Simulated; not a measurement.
Results of a calculation; reference values are marked as such.
The actinium ion Ac5+, 84 electrons, occupied as [Hg] 6p4 (the NIST ground configuration).

Code: a radial shooting solver on a logarithmic mesh with Libxc functionals. Model: non-relativistic Kohn-Sham, PBE, spin-unpolarised, spherical densities, point nucleus; relativity is left out, which matters for an element this heavy.

Energy parts (hartree):
part                       energy
total                 -23721.0897
kinetic                23716.2430
electron-nucleus      -56138.4732
Hartree                 9111.9734
exchange-correlation    -410.8329

Orbitals (lengths in bohr, moments of r in powers of bohr):
[
 {"orbital": "1s", "occ.": "2", "eigenvalue (hartree)": "-3447.032", "<r>": "0.01699"},
 {"orbital": "2s", "occ.": "2", "eigenvalue (hartree)": "-594.6874", "<r>": "0.07123"},
 {"orbital": "2p", "occ.": "6", "eigenvalue (hartree)": "-574.6716", "<r>": "0.06009"},
 {"orbital": "3s", "occ.": "2", "eigenvalue (hartree)": "-149.1591", "<r>": "0.1779"},
 {"orbital": "3p", "occ.": "6", "eigenvalue (hartree)": "-139.4508", "<r>": "0.1688"},
 {"orbital": "3d", "occ.": "10", "eigenvalue (hartree)": "-121.3199", "<r>": "0.1465"},
 {"orbital": "4s", "occ.": "2", "eigenvalue (hartree)": "-37.97676", "<r>": "0.3822"},
 {"orbital": "4p", "occ.": "6", "eigenvalue (hartree)": "-33.55991", "<r>": "0.3824"},
 {"orbital": "4d", "occ.": "10", "eigenvalue (hartree)": "-25.34765", "<r>": "0.3805"},
 {"orbital": "4f", "occ.": "14", "eigenvalue (hartree)": "-14.03674", "<r>": "0.3718"},
 {"orbital": "5s", "occ.": "2", "eigenvalue (hartree)": "-9.46938", "<r>": "0.8015"},
 {"orbital": "5p", "occ.": "6", "eigenvalue (hartree)": "-7.81454", "<r>": "0.8397"},
 {"orbital": "5d", "occ.": "10", "eigenvalue (hartree)": "-4.95825", "<r>": "0.9463"},
 {"orbital": "6s", "occ.": "2", "eigenvalue (hartree)": "-2.80436", "<r>": "1.718"},
 {"orbital": "6p", "occ.": "4", "eigenvalue (hartree)": "-2.30913", "<r>": "1.879"}
]

The highest occupied level is 6p at -62.835 eV. Summed over all electrons, <r^2> = 44.37 bohr^2, which gives a Langevin (diamagnetic) susceptibility term of -35.1 x 10^-6 cm^3/mol. The electron density at the nucleus is 5.083e+05 e/bohr^3. For comparison, the ionisation energy in NIST's Atomic Spectra Database is 67 eV (theoretical). In exact Kohn-Sham theory the highest level is minus the ionisation energy, but local and semilocal functionals leave it too shallow, through self-interaction and a potential that decays too fast; potentials with the right tail come closer. The density falls to 0.001 e/bohr^3 at r = 3.47 bohr.

Beside tabulated values, note that spin-unpolarised runs miss the spin-polarisation part of the exchange energy of open shells.

The calculation behind this took 0.12 s of wall time on one thread (processor not recorded).
